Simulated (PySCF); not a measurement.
Computed Raman spectrum (relative Raman activity) of a molecule C4H8BN. Coordinates come from a PBE0-D3(BJ)/def2-SVP optimisation. One conformer was computed; it need not be the lowest. The numbers are results of PBE0-D3(BJ)/def2-SVP run with PySCF, not measurements. Frequencies are harmonic and unscaled.

ν (cm⁻¹): 581 (vw), 724 (w), 802 (w), 1043 (vw), 1230 (vw), 1290 (vw), 1336 (vw), 1399 (w), 1424 (w), 1438 (w), 1460 (w), 1470 (w), 1578 (w), 3047 (s), 3054 (vs), 3126 (s), 3131 (m), 3147 (m), 3156 (m), 3166 (s), 3186 (vs) (against the strongest line: vs over 80 %, s over 45 %, m over 15 %, w over 4 %, vw less)

Pick the molecule that these values belong to.
A) CB1C=N[C@H]1C
B) C#CB(C)NC
C) CB1C=CCN1
D) C[C@@H]1C=CB1N

A, CB1C=N[C@H]1C
